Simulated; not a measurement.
FH₃NSn, SMILES `[NH2][SnH][F]` radical. Charge 0, multiplicity 2. Sn: def2 effective core potential.

```json
{"atom": "N1", "x (Å)": "-0.876", "y (Å)": "-0.208", "z (Å)": "0.527"}
{"atom": "Sn2", "x (Å)": "0.539", "y (Å)": "0.184", "z (Å)": "-0.881"}
{"atom": "F3", "x (Å)": "1.712", "y (Å)": "1.286", "z (Å)": "0.193"}
{"atom": "H4", "x (Å)": "-1.068", "y (Å)": "0.587", "z (Å)": "1.126"}
{"atom": "H5", "x (Å)": "-1.759", "y (Å)": "-0.569", "z (Å)": "0.186"}
{"atom": "H6", "x (Å)": "1.452", "y (Å)": "-1.279", "z (Å)": "-1.150"}
```

(1) What are the harmonic wavenumbers in cm⁻¹ at PBE0-D4/def2-TZVP (finite differences of forces, unscaled)? (Estimate.)

(2) Is this a minimum?

(3) Give the ideal-gas thermochemistry at 298.15 K and 1 bar (rigid rotor, harmonic oscillator; point group C1, symmetry number 1).

(4) And at 400, 500, 600, 800 and 1000 K?

Answers

(1) The calculation gave: 132, 203, 472, 494, 545, 594, 624, 783, 1554, 1735, 3530, 3632.

(2) Yes, all 12 modes are real.

(3) Zero-point energy 85.5 kJ/mol; H(298) − E = 101.5 kJ/mol; entropy 314.9 J/(mol·K), of which translation 171.7, rotation 103.6, vibration 33.8, electronic 5.8; G(298) − E = 7.6 kJ/mol.

(4) 
```tsv
T (K)	H − E (kJ/mol)	S (J/mol/K)	G − E (kJ/mol)
400	109.8	338.7	-25.7
500	118.7	358.6	-60.6
600	128.2	375.9	-97.4
800	148.5	405.0	-175.6
1000	170.0	429.0	-259.0
```

Wall-clock times of runs on this molecule (6 atoms): PBE0-D4/def2-TZVP relaxation, 33 s; PBE0-D4/def2-TZVP vibrational analysis, 85 s. They ran on 2 threads (processor not recorded). The program was a development build.
